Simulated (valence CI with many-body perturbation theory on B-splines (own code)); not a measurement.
## Rg²⁸⁺: electric-dipole lines

Computed by configuration interaction combined with many-body perturbation theory (CI+MBPT): five valence electrons over a frozen Dirac-Fock core [Xe] 4f14 5d10, radial functions for each j: 7 s, 7 p, 7 d, 7 f, 4 g, 2 h, with the one-electron correlation potential Σ1 (screened to all orders), the two-electron term Σ2, the three-electron term Σ3, Breit, model QED; selected single and double excitations, second order for the rest (own B-spline code, finite nucleus).

No measured spectrum was set against this ion. As an estimate, large intervals hold to a few tenths of a per cent, small ones and those within an open d or f shell to about a per cent. Core correlation moves these levels by up to 21000 cm⁻¹, and in measured spectra 5 to 20 % of such shifts remained as error; rates that hang on mixing are uncertain with them. Among the levels kept, up to 480 cm⁻¹ of a level comes from second order outside the variational space, and about a tenth of that is noise between levels of different J, which matters for small intervals. The start configuration was taken from a lighter ion of the sequence.

Lines 51 to 100 of 149 in falling wavelength, among levels below 110730 cm⁻¹, chosen from the strongest by gf and those to the six lowest levels. Wavelengths and rates use the calculated energies. Electric multipoles are in the length gauge, E1 and E2 with the static RPA response of the core. Weak lines are less certain than strong ones. Lines between different terms over intervals too small for the method are left out, as are lines whose strength nearly cancels. The highest levels of a list are the least certain.

Levels are named by their leading jj configuration (3d3/2^4 stands for four electrons in 3d with j = 3/2), which in mixed levels can hold well under half, so a name can repeat and another be missing. Letters in brackets count levels of one name in rising energy.

```tsv
λ vac (Å)	Upper	Lower	A (s⁻¹)	S (a.u.) with core polarisation	S without
4740	(5f5/2^4 5f7/2) J=9/2 [a]	(5f5/2^3 5f7/2 6s) J=11/2 [a]	1.34e+02	7.04e-05	1.00e-04
4721	(5f5/2^4 5f7/2) J=5/2 [b]	(5f5/2^3 5f7/2 6s) J=5/2 [b]	1.99e+03	6.21e-04	9.01e-04
4675	(5f5/2^3 5f7/2 6s) J=11/2 [a]	(5f5/2^3 6s^2) J=9/2	4.65e-01	2.82e-07	4.52e-07
4667	(5f5/2^3 5f7/2 6s) J=7/2 [b]	(5f5/2^4 5f7/2) J=7/2 [a]	4.79e+02	1.92e-04	2.79e-04
4279	(5f5/2^4 5f7/2) J=5/2 [b]	(5f5/2^3 5f7/2 6s) J=7/2 [b]	8.49e+02	1.97e-04	2.91e-04
4272	(5f5/2^4 5f7/2) J=11/2 [a]	(5f5/2^3 5f7/2 6s) J=9/2 [a]	5.38e+02	2.48e-04	3.62e-04
4234	(5f5/2^3 5f7/2 6s) J=5/2 [b]	(5f5/2^4 5f7/2) J=7/2 [a]	4.35e+01	9.78e-06	1.47e-05
4215	(5f5/2^3 5f7/2 6s) J=9/2 [a]	(5f5/2^3 6s^2) J=9/2	1.53e+02	5.65e-05	8.33e-05
4127	(5f5/2^3 5f7/2 6s) J=3/2 [b]	(5f5/2^4 5f7/2) J=3/2 [a]	2.80e+02	3.89e-05	5.83e-05
4007	(5f5/2^3 5f7/2 6s) J=9/2 [c]	(5f5/2^4 5f7/2) J=9/2 [a]	1.24e+03	3.95e-04	5.83e-04
3922	(5f5/2^2 5f7/2 6s^2) J=9/2	(5f5/2^3 5f7/2 6s) J=11/2 [b]	3.06e+02	9.10e-05	1.33e-04
3880	(5f5/2^4 5f7/2) J=7/2 [a]	(5f5/2^4 6s) J=5/2	1.15e+02	2.66e-05	3.86e-05
3722	(5f5/2^3 5f7/2 6s) J=9/2 [d]	(5f5/2^4 5f7/2) J=9/2 [a]	5.47e+01	1.39e-05	2.01e-05
3681	(5f5/2^3 5f7/2 6s) J=7/2 [c]	(5f5/2^4 5f7/2) J=5/2 [a]	4.65e+02	9.15e-05	1.31e-04
3623	(5f5/2^4 5f7/2) J=3/2 [b]	(5f5/2^3 5f7/2 6s) J=5/2 [b]	2.51e+03	2.35e-04	3.40e-04
3608	(5f5/2^3 6s^2) J=3/2	(5f5/2^4 6s) J=5/2	6.77e+03	6.28e-04	9.26e-04
3608	(5f5/2^4 5f7/2) J=11/2 [b]	(5f5/2^3 5f7/2 6s) J=11/2 [b]	6.05e+01	1.68e-05	2.44e-05
3594	(5f5/2^3 5f7/2 6s) J=3/2 [b]	(5f5/2^4 5f7/2) J=5/2 [a]	2.83e+02	2.59e-05	3.70e-05
3549	(5f5/2^3 5f7/2 6s) J=5/2 [c]	(5f5/2^4 5f7/2) J=3/2 [a]	1.01e+03	1.34e-04	1.94e-04
3483	(5f5/2^4 5f7/2) J=9/2 [b]	(5f5/2^3 5f7/2 6s) J=7/2 [a]	5.89e+01	1.23e-05	1.80e-05
3457	(5f5/2^4 5f7/2) J=5/2 [b]	(5f5/2^3 5f7/2 6s) J=5/2 [a]	2.26e+02	2.77e-05	4.03e-05
3445	(5f5/2^3 5f7/2 6s) J=5/2 [d]	(5f5/2^4 5f7/2) J=3/2 [a]	9.11e+02	1.10e-04	1.60e-04
3393	(5f5/2^2 5f7/2 6s^2) J=9/2	(5f5/2^3 5f7/2 6s) J=9/2 [b]	4.80e+02	9.25e-05	1.36e-04
3353	(5f5/2^4 5f7/2) J=13/2	(5f5/2^3 5f7/2 6s) J=11/2 [a]	1.05e+02	2.73e-05	4.10e-05
3237	(5f5/2^4 5f7/2) J=5/2 [a]	(5f5/2^4 6s) J=5/2	7.88e+01	7.92e-06	1.05e-05
3225	(5f5/2^3 5f7/2 6s) J=3/2 [b]	(5f5/2^3 6s^2) J=3/2	6.50e+02	4.31e-05	6.31e-05
3155	(5f5/2^4 5f7/2) J=11/2 [b]	(5f5/2^3 5f7/2 6s) J=9/2 [b]	3.11e+02	5.79e-05	8.59e-05
3147	(5f5/2^3 5f7/2 6s) J=5/2 [c]	(5f5/2^4 5f7/2) J=5/2 [a]	4.72e+02	4.35e-05	6.44e-05
3097	(5f5/2^3 5f7/2 6s) J=7/2 [c]	(5f5/2^4 5f7/2) J=7/2 [a]	1.26e+03	1.48e-04	2.15e-04
3087	(5f5/2^3 6s^2) J=3/2	(5f5/2^4 6s) J=3/2	5.21e+03	3.02e-04	4.47e-04
3085	(5f5/2^3 6s^2) J=9/2	(5f5/2^4 6s) J=7/2	3.59e+00	5.20e-07	7.07e-07
3065	(5f5/2^3 5f7/2 6s) J=5/2 [d]	(5f5/2^4 5f7/2) J=5/2 [a]	5.36e+02	4.57e-05	6.62e-05
3050	(5f5/2^3 5f7/2 6s) J=7/2 [a]	(5f5/2^3 6s^2) J=9/2	2.48e+01	2.77e-06	3.91e-06
2965	(5f5/2^2 5f7/2 6s^2) J=11/2	(5f5/2^3 5f7/2 6s) J=9/2 [a]	5.10e+02	7.88e-05	1.14e-04
2899	(5f5/2^4 5f7/2) J=3/2 [a]	(5f5/2^4 6s) J=5/2	2.75e+02	1.33e-05	2.02e-05
2829	(5f5/2^4 5f7/2) J=3/2 [b]	(5f5/2^3 5f7/2 6s) J=5/2 [a]	1.14e+03	5.07e-05	7.50e-05
2811	(5f5/2^4 5f7/2) J=5/2 [a]	(5f5/2^4 6s) J=3/2	5.75e+01	3.79e-06	5.13e-06
2793	(5f5/2^3 5f7/2 6s) J=5/2 [d]	(5f5/2^3 6s^2) J=3/2	2.61e+03	1.68e-04	2.44e-04
2773	(5f5/2^2 5f7/2 6s^2) J=11/2	(5f5/2^3 5f7/2 6s) J=11/2 [a]	2.65e+02	3.35e-05	4.93e-05
2751	(5f5/2^3 5f7/2 6s) J=3/2 [c]	(5f5/2^4 5f7/2) J=5/2 [a]	4.75e+03	1.95e-04	2.87e-04
2698	(5f5/2^4 5f7/2) J=11/2 [b]	(5f5/2^3 5f7/2 6s) J=13/2 [a]	4.37e+02	5.09e-05	7.44e-05
2687	(5f5/2^4 5f7/2) J=3/2 [b]	(5f5/2^4 6s) J=1/2	1.67e+02	6.39e-06	8.48e-06
2649	(5f5/2^3 5f7/2 6s) J=5/2 [d]	(5f5/2^4 5f7/2) J=7/2 [a]	3.63e+03	2.00e-04	2.95e-04
2648	(5f5/2^4 5f7/2) J=9/2 [b]	(5f5/2^3 5f7/2 6s) J=9/2 [a]	5.57e+02	5.10e-05	7.58e-05
2609	(5f5/2^4 5f7/2) J=3/2 [b]	(5f5/2^3 5f7/2 6s) J=3/2 [a]	4.42e+02	1.55e-05	2.29e-05
2553	(5f5/2^4 5f7/2) J=3/2 [a]	(5f5/2^4 6s) J=3/2	5.00e+02	1.64e-05	2.27e-05
2553	(5f5/2^3 5f7/2 6s) J=3/2 [d]	(5f5/2^4 5f7/2) J=1/2	1.98e+02	6.49e-06	9.20e-06
2530	(5f5/2^3 5f7/2 6s) J=3/2 [c]	(5f5/2^3 6s^2) J=3/2	1.04e+03	3.33e-05	4.97e-05
2494	(5f5/2^4 5f7/2) J=9/2 [b]	(5f5/2^3 5f7/2 6s) J=11/2 [a]	4.92e+02	3.76e-05	5.50e-05
2387	(5f5/2^4 5f7/2) J=7/2 [a]	(5f5/2^4 6s) J=9/2	2.43e+02	1.31e-05	1.86e-05
```

The calculation behind this took 27 min of wall time on one thread of Arm Neoverse V1. The host was shared, so the time is rough.
